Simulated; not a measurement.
The numbers below are computed, except where a source is named.
Ionisation of the einsteinium ion Es+, [Rn] 5f11 7s1, to Es2+, [Rn] 5f11, under several functionals. Scalar-relativistic Kohn-Sham, spin-unpolarised, spherical densities, finite nucleus; a radial shooting solver on a logarithmic mesh with Libxc functionals.

functional	E(Es+) (hartree)	Exc (hartree)	IE (eV)	-e(HOMO) (eV)	<r> HOMO (bohr)	IE error (eV)
XLYP	-33797.1683	-542.7203	12.674	9.545	3.541	+0.474
BLYP	-33795.6417	-541.2075	12.595	9.514	3.533	+0.395
exchange-only B88	-33790.1920	-535.7156	11.855	8.861	3.594	-0.345
PW91	-33796.8014	-542.4012	12.502	9.467	3.537	+0.302
SOGGA	-33785.6408	-531.3370	12.263	9.295	3.536	+0.063
PBE	-33794.2774	-539.9002	12.452	9.439	3.542	+0.252
exchange-only LDA	-33767.3867	-513.0798	11.775	8.812	3.569	-0.425
HCTH/407	-33810.9575	-557.2114	12.590	9.406	3.613	+0.390
LDA (Slater exchange, Perdew-Zunger correlation)	-33778.0518	-523.8428	12.717	9.758	3.496	+0.517
TASK exchange with Perdew-Wang LDA correlation	-33795.9873	-535.9116	10.568	8.642	3.753	-1.632

NIST Atomic Spectra Database: 12.2 eV (semi-empirical). Closest: SOGGA. The Delta-SCF values span 2.15 eV, the total energies 43.57 hartree. The highest occupied level is 7s. Spin polarisation and multiplet splitting are left out, so open shells lie too high by an amount that depends on their filling. Spin-orbit splitting is averaged out at the scalar-relativistic level.

Beside tabulated values, note that spin-unpolarised runs miss the spin-polarisation part of the exchange energy of open shells, and scalar-relativistic runs lack spin-orbit coupling.

Time and hardware: 20 timed runs behind this took 0.22 to 0.26 s of wall time each (median 0.24 s), on one thread (processor not recorded).
